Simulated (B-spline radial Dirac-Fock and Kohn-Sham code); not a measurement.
# Compton profile of Es⁶⁴⁺

System: Es⁶⁴⁺, 1s2 2s2 2p6 3s2 3p6 3d10 4s2 4p5.

Calculated with a radial B-spline solver, using the impulse approximation on Dirac-Fock densities. pz is in atomic units of momentum; subshell profiles are per electron, for a selection of subshells; open shells are spread over both j values by their weights.

```csv
pz,J total,J 2p1/2,J 3s1/2,J 3p1/2,J 4p3/2
0,1.118,0.0113,0.0509,0.0297,0.0596
0.52,1.115,0.0113,0.0507,0.0297,0.0596
0.73,1.113,0.0113,0.0505,0.0297,0.0596
1,1.108,0.0113,0.0502,0.0296,0.0595
1.4,1.100,0.0113,0.0496,0.0296,0.0594
2,1.081,0.0113,0.0483,0.0296,0.0590
2.7,1.051,0.0113,0.0464,0.0296,0.0577
3.8,0.9888,0.0113,0.0423,0.0294,0.0535
5.3,0.8827,0.0113,0.0357,0.0289,0.0430
7.4,0.7309,0.0113,0.0257,0.0273,0.0246
10,0.5897,0.0112,0.0152,0.0237,0.00996
14,0.4505,0.0109,0.00634,0.0160,0.00647
20,0.2809,0.0101,0.00407,0.00617,0.00380
28,0.1464,0.00841,0.00338,0.00156,0.000710
39,0.06979,0.00566,0.00117,0.00110,0.000486
54,0.03050,0.00288,0.000196,0.000822,0.000273
```

J(0) = 1.118. The 4p3/2 subshell gives the largest part, 18 %.

Mean momentum ⟨p⟩ by subshell (a.u.): 1s1/2 129, 2s1/2 45.9, 2p1/2 59.1, 2p3/2 45.2, 3s1/2 22.9, 3p1/2 27.1, 3p3/2 23.1, 3d3/2 27.5, 3d5/2 26.4, 4s1/2 14.0, 4p1/2 15.8, 4p3/2 14.3.
